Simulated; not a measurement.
Z-matrix (Å, degrees):
```
C
Al 1 1.950
Si 1 1.896 2 74.2
H 1 1.108 2 95.2 3 -107.2
H 1 1.090 2 140.7 3 124.8
O 2 1.690 1 137.5 3 179.4
O 3 1.652 1 120.8 2 -127.9
H 3 1.495 1 109.1 2 105.1
H 6 0.956 2 124.3 1 -167.4
H 7 0.959 3 116.7 1 -118.9
```

Charge 0, multiplicity 1.

Problem. List the PBE/def2-TZVPP orbital energies in eV. (Estimate.)

Solution. The program gave: Occupied: -1779.75, -1506.63, -510.27, -510.13, -268.33, -137.39, -106.89, -94.15, -94.11, -94.10, -68.98, -68.80, -68.75, -24.96, -24.45, -16.77, -13.39, -12.55, -11.28, -10.32, -9.16, -8.47, -8.25, -7.87, -7.71, -6.34, -5.00. Lowest empty: -1.88, -1.64, -0.06, 0.33, 0.65, 1.43, 1.56, 1.77.
